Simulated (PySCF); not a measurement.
Vertical excitation energies

Compound: InH2(NCO), CH2InNO.
SMILES: `[H][In]([H])[N]=C=O`

Method used: TDDFT B3LYP/def2-SVPD, vertical, gas phase, core orbitals frozen in the response, def2 core potentials past Kr in PySCF 2.14.0, density-fitted response routines. Isolated species at its PBE0-D3(BJ)/def2-SVP geometry, gas phase. Spin–orbit coupling is left out.

Problem. Predict the UV-vis stick spectrum at this level.

Solution. 

```json
{"state": "S1", "λ (nm)": "296.8", "E (eV)": "4.18", "f": "0.0000", "|μ| (D)": "0.01", "main configurations (H = HOMO, L = LUMO)": "H→L (100%)"}
{"state": "S2", "λ (nm)": "254.4", "E (eV)": "4.87", "f": "0.116", "|μ| (D)": "2.51", "main configurations (H = HOMO, L = LUMO)": "H-1→L (98%)"}
{"state": "S3", "λ (nm)": "218.8", "E (eV)": "5.67", "f": "0.0000", "|μ| (D)": "0.01", "main configurations (H = HOMO, L = LUMO)": "H-2→L (100%)"}
{"state": "S4", "λ (nm)": "209.7", "E (eV)": "5.91", "f": "0.026", "|μ| (D)": "1.08", "main configurations (H = HOMO, L = LUMO)": "H→L+1 (94%)"}
{"state": "S5", "λ (nm)": "203.5", "E (eV)": "6.09", "f": "0.0060", "|μ| (D)": "0.51", "main configurations (H = HOMO, L = LUMO)": "H-1→L+1 (97%)"}
{"state": "S6", "λ (nm)": "189.6", "E (eV)": "6.54", "f": "0.0023", "|μ| (D)": "0.30", "main configurations (H = HOMO, L = LUMO)": "H→L+2 (94%)"}
{"state": "S7", "λ (nm)": "181.2", "E (eV)": "6.84", "f": "0.0085", "|μ| (D)": "0.57", "main configurations (H = HOMO, L = LUMO)": "H-1→L+2 (95%)"}
{"state": "S8", "λ (nm)": "176.4", "E (eV)": "7.03", "f": "0.0042", "|μ| (D)": "0.40", "main configurations (H = HOMO, L = LUMO)": "H→L+3 (95%)"}
{"state": "S9", "λ (nm)": "170.8", "E (eV)": "7.26", "f": "0.092", "|μ| (D)": "1.83", "main configurations (H = HOMO, L = LUMO)": "H-3→L (96%)"}
{"state": "S10", "λ (nm)": "168.8", "E (eV)": "7.35", "f": "0.017", "|μ| (D)": "0.79", "main configurations (H = HOMO, L = LUMO)": "H-1→L+3 (96%)"}
```

Triplets, Tamm–Dancoff:

```json
{"state": "T1", "E (eV)": "4.09", "λ (nm)": "303.3", "main configurations (H = HOMO, L = LUMO)": "H→L (98%)"}
{"state": "T2", "E (eV)": "4.33", "λ (nm)": "286.5", "main configurations (H = HOMO, L = LUMO)": "H-1→L (99%)"}
{"state": "T3", "E (eV)": "5.29", "λ (nm)": "234.2", "main configurations (H = HOMO, L = LUMO)": "H-2→L (98%)"}
{"state": "T4", "E (eV)": "5.34", "λ (nm)": "232.4", "main configurations (H = HOMO, L = LUMO)": "H→L+1 (83%), H-2→L+1 (14%)"}
```

The lowest singlet comes at 297 nm (403 kJ/mol) in the ultraviolet; it is dark (f under 0.0005); its leading configuration is HOMO→LUMO (100%). The most intense listed level is S2 at 4.87 eV (254 nm, f = 0.116), 0.70 eV above S1. Löwdin shares by element: HOMO nitrogen 41%, oxygen 29%, carbon 16%, indium 6%; LUMO indium 71%, hydrogen 17%, nitrogen 7%. The listed states span 3.17 eV, and the widest gap between neighbours is 0.79 eV (S2 to S3). Orbital energies (eV): HOMO-3 -10.56, HOMO-2 -9.18, HOMO-1 -7.93, HOMO -7.64, LUMO -2.47, LUMO+1 -0.96, LUMO+2 -0.20. Of the 10 states listed, 4 reach f = 0.01 and 2 stay under 0.0005. The vertical ionisation energy (ΔSCF) is 9.97 eV, 2.62 eV above S10. The window holds the lowest 10 singlets.

Time: 28 s. Hardware: an Arm Neoverse V1 with one thread, shared host.
